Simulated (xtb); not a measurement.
xtb input (GFN2-xTB):

```bash
xtb mol.xyz --gfn 2 --sp --chrg 1 --uhf 1
```
mol.xyz:
```
2

Rb    -0.00000000    -0.00000000    -2.26731938
I      0.00000000     0.00000000     1.58284561
```

Output:

```
-----------------------------------------------------------
     |                   =====================                   |
     |                           x T B                           |
     |                   =====================                   |
     |                         S. Grimme                         |
     |          Mulliken Center for Theoretical Chemistry        |
     |                    University of Bonn                     |
      -----------------------------------------------------------

   xtb is free software: you can redistribute it and/or modify it under
   the terms of the GNU Lesser General Public License as published by
   the Free Software Foundation, either version 3 of the License, or
   (at your option) any later version.

   xtb is distributed in the hope that it will be useful,
   but WITHOUT ANY WARRANTY; without even the implied warranty of
   MERCHANTABILITY or FITNESS FOR A PARTICULAR PURPOSE.  See the
   GNU Lesser General Public License for more details.

   Cite this work as:
   * C. Bannwarth, E. Caldeweyher, S. Ehlert, A. Hansen, P. Pracht,
     J. Seibert, S. Spicher, S. Grimme, WIREs Comput. Mol. Sci., 2020, 11,
     e01493. DOI: 10.1002/wcms.1493

   for GFN2-xTB:
   * C. Bannwarth, S. Ehlert and S. Grimme., J. Chem. Theory Comput., 2019,
     15, 1652-1671. DOI: 10.1021/acs.jctc.8b01176
   for GFN1-xTB:
   * S. Grimme, C. Bannwarth, P. Shushkov, J. Chem. Theory Comput., 2017,
     13, 1989-2009. DOI: 10.1021/acs.jctc.7b00118
   for GFN0-xTB:
   * P. Pracht, E. Caldeweyher, S. Ehlert, S. Grimme, ChemRxiv, 2019, preprint.
     DOI: 10.26434/chemrxiv.8326202.v1
   for GFN-FF:
   * S. Spicher and S. Grimme, Angew. Chem. Int. Ed., 2020, 59, 15665-15673.
     DOI: 10.1002/anie.202004239

   for ALPB and GBSA implicit solvation:
   * S. Ehlert, M. Stahn, S. Spicher, S. Grimme, J. Chem. Theory Comput.,
     2021, 17, 4250-4261. DOI: 10.1021/acs.jctc.1c00471

   for ddCOSMO and CPCM-X implicit solvation:
   * M. Stahn, S. Ehlert, S. Grimme, J. Phys. Chem. A,
     2023, XX, XXXX-XXXX. DOI: 10.1021/acs.jpca.3c04382

   for DFT-D4:
   * E. Caldeweyher, C. Bannwarth and S. Grimme, J. Chem. Phys., 2017,
     147, 034112. DOI: 10.1063/1.4993215
   * E. Caldeweyher, S. Ehlert, A. Hansen, H. Neugebauer, S. Spicher,
     C. Bannwarth and S. Grimme, J. Chem. Phys., 2019, 150, 154122.
     DOI: 10.1063/1.5090222
   * E. Caldeweyher, J.-M. Mewes, S. Ehlert and S. Grimme, Phys. Chem. Chem. Phys.
     2020, 22, 8499-8512. DOI: 10.1039/D0CP00502A

   for sTDA-xTB:
   * S. Grimme and C. Bannwarth, J. Chem. Phys., 2016, 145, 054103.
     DOI: 10.1063/1.4959605

   in the mass-spec context:
   * V. Asgeirsson, C. Bauer and S. Grimme, Chem. Sci., 2017, 8, 4879.
     DOI: 10.1039/c7sc00601b
   * J. Koopman and S. Grimme, ACS Omega 2019, 4, 12, 15120-15133.
     DOI: 10.1021/acsomega.9b02011

   for metadynamics refer to:
   * S. Grimme, J. Chem. Theory Comput., 2019, 155, 2847-2862
     DOI: 10.1021/acs.jctc.9b00143

   for SPH calculations refer to:
   * S. Spicher and S. Grimme, J. Chem. Theory Comput., 2021, 17, 1701-1714
     DOI: 10.1021/acs.jctc.0c01306

   for ONIOM refer to:
   * C. Plett, A. Katbashev, S. Ehlert, S. Grimme, M. Bursch,
     Phys. Chem. Chem. Phys., 2023, 25, 17860-17868. DOI: 10.1039/D3CP02178E

   for DIPRO refer to:
   * J. Kohn, N. Gildemeister, S. Grimme, D. Fazzi, A. Hansen,
     J. Chem. Phys., 2023, just accepted.

   for PTB refer to:
   * S. Grimme, M. Mueller, A. Hansen, J. Chem. Phys., 2023, 158, 124111.
     DOI: 10.1063/5.0137838

   with help from (in alphabetical order)
   P. Atkinson, C. Bannwarth, F. Bohle, G. Brandenburg, E. Caldeweyher
   M. Checinski, S. Dohm, S. Ehlert, S. Ehrlich, I. Gerasimov, C. Hölzer
   A. Katbashev, J. Kohn, J. Koopman, C. Lavigne, S. Lehtola, F. März, M. Müller,
   F. Musil, H. Neugebauer, J. Pisarek, C. Plett, P. Pracht, F. Pultar,
   J. Seibert, P. Shushkov, S. Spicher, M. Stahn, M. Steiner, T. Strunk,
   J. Stückrath, T. Rose, and J. Unsleber

   ID    Z sym.   atoms
    1   37 Rb     1
    2   53 I      2

           -------------------------------------------------
          |                Calculation Setup                |
           -------------------------------------------------

           -------------------------------------------------
          |                 G F N 2 - x T B                 |
           -------------------------------------------------

        Reference                      10.1021/acs.jctc.8b01176
      * Hamiltonian:
        H0-scaling (s, p, d)           1.850000    2.230000    2.230000
        zeta-weighting                 0.500000
      * Dispersion:
        s8                             2.700000
        a1                             0.520000
        a2                             5.000000
        s9                             5.000000
      * Repulsion:
        kExp                           1.500000    1.000000
        rExp                           1.000000
      * Coulomb:
        alpha                          2.000000
        third order                    shell-resolved
        anisotropic                    true
        a3                             3.000000
        a5                             4.000000
        cn-shift                       1.200000
        cn-exp                         4.000000
        max-rad                        5.000000

          ...................................................
          :                      SETUP                      :
          :.................................................:
          :  # basis functions                  14          :
          :  # atomic orbitals                  13          :
          :  # shells                            5          :
          :  # electrons                         7          :
          :  max. iterations                   250          :
          :  Hamiltonian                  GFN2-xTB          :
          :  restarted?                      false          :
          :  GBSA solvation                  false          :
          :  PC potential                    false          :
          :  electronic temp.          300.0000000     K    :
          :  accuracy                    1.0000000          :
          :  -> integral cutoff          0.2500000E+02      :
          :  -> integral neglect         0.1000000E-07      :
          :  -> SCF convergence          0.1000000E-05 Eh   :
          :  -> wf. convergence          0.1000000E-03 e    :
          :  Broyden damping             0.4000000          :
          :  net charge                          1          :
          :  unpaired electrons                  1          :
          ...................................................

 iter      E             dE          RMSdq      gap      omega  full diag
   1     -2.8291754 -0.282918E+01  0.327E+01    0.35       0.0  T
   2     -3.5744847 -0.745309E+00  0.293E+01   10.79       1.0  T
   3     -3.5848205 -0.103357E-01  0.184E+01    9.47       1.0  T
   4     -3.5890291 -0.420866E-02  0.151E+01    8.47       1.0  T
   5     -3.6137256 -0.246965E-01  0.334E+00    2.86       1.0  T
   6     -3.6137125  0.131818E-04  0.289E+00    2.86       1.0  T
   7     -3.6113494  0.236309E-02  0.164E+00    3.99       1.0  T
   8     -3.6134613 -0.211193E-02  0.296E+00    2.81       1.0  T
   9     -3.6134498  0.114446E-04  0.143E+00    2.83       1.0  T
  10     -3.6089796  0.447021E-02  0.227E+00    2.49       1.0  T
  11     -3.6133570 -0.437738E-02  0.145E+00    3.57       1.0  T
  12     -3.6141544 -0.797388E-03  0.319E-01    3.11       1.0  T
  13     -3.6141708 -0.163789E-04  0.185E-01    3.21       1.0  T
  14     -3.6141817 -0.109538E-04  0.420E-02    3.16       1.7  T
  15     -3.6141820 -0.268457E-06  0.232E-02    3.18       3.0  T
  16     -3.6141823 -0.303032E-06  0.632E-03    3.17      11.2  T
  17     -3.6141823 -0.257003E-09  0.559E-04    3.17     126.4  T
  18     -3.6141823 -0.942038E-10  0.885E-05    3.17     799.0  T

   *** convergence criteria satisfied after 18 iterations ***

         #    Occupation            Energy/Eh            Energy/eV
      -------------------------------------------------------------
         1        2.0000           -0.9460288             -25.7428
         2        1.9941           -0.6330223             -17.2254
         3        1.5029           -0.6281588             -17.0931
         4        1.5029           -0.6281588             -17.0931 (HOMO)
         5                         -0.5115543             -13.9201 (LUMO)
         6                         -0.3103498              -8.4450
         7                         -0.3103498              -8.4450
         8                         -0.2146693              -5.8414
         9                         -0.2146693              -5.8414
       ...                                ...                  ...
        13                         -0.0986562              -2.6846
      -------------------------------------------------------------
                  HL-Gap            0.1166044 Eh            3.1730 eV
             Fermi-level           -0.5990021 Eh          -16.2997 eV

 SCC (total)                   0 d,  0 h,  0 min,  0.005 sec
 SCC setup                      ...        0 min,  0.000 sec (  4.488%)
 Dispersion                     ...        0 min,  0.000 sec (  1.430%)
 classical contributions        ...        0 min,  0.000 sec (  0.782%)
 integral evaluation            ...        0 min,  0.001 sec ( 10.668%)
 iterations                     ...        0 min,  0.003 sec ( 69.974%)
 molecular gradient             ...        0 min,  0.000 sec (  9.456%)
 printout                       ...        0 min,  0.000 sec (  2.640%)

         :::::::::::::::::::::::::::::::::::::::::::::::::::::
         ::                     SUMMARY                     ::
         :::::::::::::::::::::::::::::::::::::::::::::::::::::
         :: total energy              -3.614064526086 Eh    ::
         :: gradient norm              0.001082277744 Eh/a0 ::
         :: HOMO-LUMO gap              3.172968187385 eV    ::
         ::.................................................::
         :: SCC energy                -3.614182299148 Eh    ::
         :: -> isotropic ES            0.145722789648 Eh    ::
         :: -> anisotropic ES         -0.001465736690 Eh    ::
         :: -> anisotropic XC          0.000773596406 Eh    ::
         :: -> dispersion             -0.000624659462 Eh    ::
         :: repulsion energy           0.000117773063 Eh    ::
         :: add. restraining           0.000000000000 Eh    ::
         :: total charge               0.999999999999 e     ::
         :::::::::::::::::::::::::::::::::::::::::::::::::::::

           -------------------------------------------------
          |                Property Printout                |
           -------------------------------------------------

    * Orbital Energies and Occupations

         #    Occupation            Energy/Eh            Energy/eV
      -------------------------------------------------------------
         1        2.0000           -0.9460288             -25.7428
         2        1.9941           -0.6330223             -17.2254
         3        1.5029           -0.6281588             -17.0931
         4        1.5029           -0.6281588             -17.0931 (HOMO)
         5                         -0.5115543             -13.9201 (LUMO)
         6                         -0.3103498              -8.4450
         7                         -0.3103498              -8.4450
         8                         -0.2146693              -5.8414
         9                         -0.2146693              -5.8414
        10                         -0.2079192              -5.6578
        11                         -0.2064016              -5.6165
Note: The following floating-point exceptions are signalling: IEEE_UNDERFLOW_FLAG IEEE_DENORMAL
normal termination of xtb
        12                         -0.2064016              -5.6165
        13                         -0.0986562              -2.6846
      -------------------------------------------------------------
                  HL-Gap            0.1166044 Eh            3.1730 eV
             Fermi-level           -0.5990021 Eh          -16.2997 eV

     #   Z          covCN         q      C6AA      α(0)
     1  37 Rb       0.629     0.768   518.201    84.267
     2  53 I        0.629     0.232   352.928    32.440

 Mol. C6AA /au·bohr⁶  :       1598.659069
 Mol. C8AA /au·bohr⁸  :     289725.748782
 Mol. α(0) /au        :        116.707065

Wiberg/Mayer (AO) data.
largest (>0.10) Wiberg bond orders for each atom

 ---------------------------------------------------------------------------
     #   Z sym  total        # sym  WBO       # sym  WBO       # sym  WBO
 ---------------------------------------------------------------------------
     1  37 Rb   0.416 --     2 I    0.416
     2  53 I    0.416 --     1 Rb   0.416
 ---------------------------------------------------------------------------

Topologies differ in total number of bonds
Writing topology from bond orders to xtbtopo.mol

molecular dipole:
                 x           y           z       tot (Debye)
 q only:        0.000       0.000      -2.596
   full:        0.000       0.000      -3.399       8.639
molecular quadrupole (traceless):
                xx          xy          yy          xz          yz          zz
 q only:       -8.087       0.000      -8.087       0.000       0.000      16.174
  q+dip:      -10.272       0.000     -10.272      -0.000       0.000      20.544
   full:       -9.056       0.000      -9.056      -0.000       0.000      18.111

           -------------------------------------------------
          | TOTAL ENERGY               -3.614064526086 Eh   |
          | GRADIENT NORM               0.001082277744 Eh/α |
          | HOMO-LUMO GAP               3.172968187385 eV   |
           -------------------------------------------------

------------------------------------------------------------------------
------------------------------------------------------------------------
 total:
 SCF:
```
